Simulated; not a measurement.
## Nudged elastic band run: C2H7AlF2O

Input:

```yaml
crystal:
  periodic: [false, false, false]
  atoms:
    - { symbol: Al, position_ang: [-0.69695, -0.374253, 0.120964] }
    - { symbol: O, position_ang: [0.906905, 0.569234, 0.228172] }
    - { symbol: C, position_ang: [0.884321, 1.909917, -0.372954] }
    - { symbol: C, position_ang: [-0.500219, -2.248817, -0.158942] }
    - { symbol: F, position_ang: [-1.777478, 0.572917, -0.657917] }
    - { symbol: H, position_ang: [0.448046, 0.617273, 1.32329] }
    - { symbol: F, position_ang: [-0.563211, 0.13979, 1.798859] }
    - { symbol: H, position_ang: [-0.144944, 2.330085, -0.427981] }
    - { symbol: H, position_ang: [1.525236, 2.600509, 0.210017] }
    - { symbol: H, position_ang: [1.284811, 1.851655, -1.404727] }
    - { symbol: H, position_ang: [-0.400352, -2.800411, 0.785438] }
    - { symbol: H, position_ang: [-1.35752, -2.683303, -0.689318] }
    - { symbol: H, position_ang: [0.391254, -2.484796, -0.755099] }
basis:
  gaussian: { orbitals: STO-3G }
hamiltonian:
  xc: b3lyp
  dispersion: d4
neb:
  order_check: false
  images: 3
  f_tol: 0.03
  max_iterations: 60
  climbing: true
  final_atoms:
    - { symbol: Al, position_ang: [-0.61604708, -0.3598759, 0.14810413] }
    - { symbol: O, position_ang: [1.00851989, 0.55759944, 0.25862996] }
    - { symbol: C, position_ang: [0.85032109, 1.88304182, -0.38219845] }
    - { symbol: C, position_ang: [-0.54668365, -2.23586743, -0.16400896] }
    - { symbol: F, position_ang: [-1.5803943, 0.69539519, -0.66420188] }
    - { symbol: H, position_ang: [0.54579515, 0.62093151, 1.33818697] }
    - { symbol: F, position_ang: [-0.49122703, 0.15603387, 1.81815732] }
    - { symbol: H, position_ang: [-0.21435005, 1.96865007, -0.7267763] }
    - { symbol: H, position_ang: [1.09809802, 2.69683135, 0.32580554] }
    - { symbol: H, position_ang: [1.53358459, 1.94601345, -1.25109045] }
    - { symbol: H, position_ang: [-0.27167857, -2.7972048, 0.73852691] }
    - { symbol: H, position_ang: [-1.50919274, -2.63756461, -0.50623646] }
    - { symbol: H, position_ang: [0.19315368, -2.49418396, -0.93309633] }
  initial_path:
    images:
      - { positions_ang: [[-0.69695, -0.374253, 0.120964], [0.906905, 0.569234, 0.228172], [0.884321, 1.909917, -0.372954], [-0.500219, -2.248817, -0.158942], [-1.777478, 0.572917, -0.657917], [0.448046, 0.617273, 1.32329], [-0.563211, 0.13979, 1.798859], [-0.144944, 2.330085, -0.427981], [1.525236, 2.600509, 0.210017], [1.284811, 1.851655, -1.404727], [-0.400352, -2.800411, 0.785438], [-1.35752, -2.683303, -0.689318], [0.391254, -2.484796, -0.755099]] }
      - { positions_ang: [[-0.83233861, -0.45364229, 0.06339948], [0.84566787, 0.66645635, 0.13328279], [0.97309357, 1.99332927, -0.37330709], [-0.50584563, -2.34077709, -0.16663348], [-1.99109028, 0.48846813, -0.60578401], [0.32572828, 0.64866587, 1.2449747], [-0.57903873, 0.17952049, 1.87094367], [0.00823093, 2.51276303, -0.41928702], [1.65055499, 2.56066075, 0.26740585], [1.39716654, 1.94893513, -1.38703471], [-0.30608976, -2.81507059, 0.79078745], [-1.34859025, -2.86078041, -0.61734456], [0.36245008, -2.52872863, -0.80160106]] }
      - { positions_ang: [[-0.96772721, -0.53303158, 0.00583496], [0.78443074, 0.7636787, 0.03839357], [1.06186614, 2.07674153, -0.37366017], [-0.51147227, -2.43273719, -0.17432495], [-2.20470256, 0.40401926, -0.55365102], [0.20341055, 0.68005873, 1.1666594], [-0.59486645, 0.21925098, 1.94302834], [0.16140586, 2.69544106, -0.41059305], [1.77587397, 2.5208125, 0.32479469], [1.50952209, 2.04621525, -1.36934243], [-0.21182753, -2.82973018, 0.7961369], [-1.3396605, -3.03825783, -0.54537113], [0.33364616, -2.57266125, -0.84810312]] }
      - { positions_ang: [[-0.79188715, -0.44645374, 0.07696955], [0.89647532, 0.66063907, 0.14851177], [0.95609361, 1.97989168, -0.37792931], [-0.52907796, -2.33430231, -0.16916696], [-1.89254843, 0.54970722, -0.60892645], [0.37460285, 0.65049512, 1.25242319], [-0.54304674, 0.18764243, 1.88059283], [-0.0264721, 2.33204557, -0.56868468], [1.436986, 2.60882193, 0.32530012], [1.52155334, 1.99611435, -1.31021644], [-0.24175305, -2.81346749, 0.7673319], [-1.42442662, -2.83791122, -0.52580379], [0.26339992, -2.53342261, -0.89059973]] }
      - { positions_ang: [[-0.61604708, -0.3598759, 0.14810413], [1.00851989, 0.55759944, 0.25862996], [0.85032109, 1.88304182, -0.38219845], [-0.54668365, -2.23586743, -0.16400896], [-1.5803943, 0.69539519, -0.66420188], [0.54579515, 0.62093151, 1.33818697], [-0.49122703, 0.15603387, 1.81815732], [-0.21435005, 1.96865007, -0.7267763], [1.09809802, 2.69683135, 0.32580554], [1.53358459, 1.94601345, -1.25109045], [-0.27167857, -2.7972048, 0.73852691], [-1.50919274, -2.63756461, -0.50623646], [0.19315368, -2.49418396, -0.93309633]] }
```

Command:

```bash
$ dft run input.yaml --threads 1 --pin off --max-ram 2048MiB --backend cpu --events-out ev --progress --plain --runs-dir out
```

Output, in part (warnings, iteration lines, the closing report on the highest movable image, with atoms numbered from 0):

```
NEB end point (image 0): max|allowed force component| = 2.382e-2 eV/Å (the criterion of neb.relax_end_points is 1.000e-2)
NEB end point (image 4): max|allowed force component| = 2.754e-2 eV/Å (the criterion of neb.relax_end_points is 1.000e-2)
NEB iter   1: max|band force component| = 4.971e0 eV/Å  barrier→ = 2.0586 eV  barrier← = 2.0645 eV  Δτ_max = 0.1993 Å  (114 SCF iters)
NEB iter   2: max|band force component| = 2.013e0 eV/Å  barrier→ = 0.3325 eV  barrier← = 0.3385 eV  Δτ_max = 0.1881 Å  (79 SCF iters)
NEB iter   3: max|band force component| = 3.496e0 eV/Å  barrier→ = 0.3285 eV  barrier← = 0.3345 eV  Δτ_max = 0.0946 Å  (74 SCF iters)
NEB iter   4: max|band force component| = 6.333e-1 eV/Å  barrier→ = 0.0427 eV  barrier← = 0.0486 eV  Δτ_max = 0.0730 Å  (74 SCF iters)
NEB iter   5: max|band force component| = 2.023e-1 eV/Å  barrier→ = 0.0140 eV  barrier← = 0.0199 eV  CI = image 2  Δτ_max = 0.1825 Å  (74 SCF iters)
NEB iter   6: max|band force component| = 1.807e-1 eV/Å  barrier→ = 0.0054 eV  barrier← = 0.0114 eV  CI = image 1  Δτ_max = 0.0971 Å  (74 SCF iters)
NEB iter   7: max|band force component| = 1.794e-1 eV/Å  barrier→ = 0.0115 eV  barrier← = 0.0175 eV  CI = image 1  Δτ_max = 0.1910 Å  (73 SCF iters)
NEB iter   8: max|band force component| = 1.268e-1 eV/Å  barrier→ = 0.0018 eV  barrier← = 0.0077 eV  CI = image 1  Δτ_max = 0.0717 Å  (70 SCF iters)
NEB iter   9: max|band force component| = 6.808e-2 eV/Å  barrier→ = 0.0010 eV  barrier← = 0.0070 eV  CI = image 1  Δτ_max = 0.0750 Å  (69 SCF iters)
NEB iter  10: max|band force component| = 3.661e-2 eV/Å  barrier→ = -0.0002 eV  barrier← = 0.0058 eV  CI = image 1  Δτ_max = 0.0214 Å  (72 SCF iters)
NEB iter  11: max|band force component| = 3.008e-2 eV/Å  barrier→ = -0.0004 eV  barrier← = 0.0056 eV  CI = image 1  Δτ_max = 0.0254 Å  (70 SCF iters)
NEB iter  12: max|band force component| = 1.861e-2 eV/Å  barrier→ = -0.0003 eV  barrier← = 0.0057 eV  CI = image 1  Δτ_max = 0.0000 Å  (140 SCF iters)
Total energy: -16057.08837188 eV, -590.0871137813 hartree
Atom 0 at    -0.694542    -0.374734     0.125147 Å, force     0.004495    -0.012221    -0.003914 eV/Å
Atom 1 at     0.908800     0.570294     0.231194 Å, force    -0.013829    -0.005047     0.013103 eV/Å
Atom 2 at     0.883465     1.908778    -0.374622 Å, force     0.002434    -0.005035    -0.000716 eV/Å
Atom 3 at    -0.500446    -2.248280    -0.161174 Å, force     0.003856     0.005109    -0.000285 eV/Å
Atom 4 at    -1.776482     0.575464    -0.648220 Å, force    -0.000184     0.005966     0.009333 eV/Å
Atom 5 at     0.450225     0.619142     1.325922 Å, force    -0.003896    -0.000815    -0.001980 eV/Å
Atom 6 at    -0.560918     0.137711     1.803098 Å, force     0.009030     0.011370    -0.014522 eV/Å
Atom 7 at    -0.149478     2.317652    -0.446255 Å, force    -0.006176    -0.000133    -0.002437 eV/Å
Atom 8 at     1.508100     2.607537     0.216456 Å, force     0.001469     0.002548     0.001763 eV/Å
Atom 9 at     1.300365     1.851515    -1.399932 Å, force     0.003623    -0.001224     0.001826 eV/Å
Atom 10 at    -0.395040    -2.803481     0.780298 Å, force     0.002016     0.001613    -0.004335 eV/Å
Atom 11 at    -1.361263    -2.679799    -0.688201 Å, force     0.001364    -0.001210     0.002196 eV/Å
Atom 12 at     0.387114    -2.481999    -0.763907 Å, force    -0.004204    -0.000921    -0.000032 eV/Å
Dipole moment:     0.162606     0.275442     0.057169 e Å
```

The run converged. The highest image is an end point: on this band no image between the ends rises above it. So few images can step over the top or miss a turn of the path. Limits of this set-up: minimal basis.

Final band:

```
image  path coordinate (Å)  energy (eV)
    0                 0.00        0.000
    1                 0.04        0.000
    2                 0.37       -0.002
    3                 0.70       -0.005
    4                 1.03       -0.006
```

Time of the run: 120 s on 1 thread of Arm Neoverse V1, with other jobs on the host, peak memory 0.12 GiB.
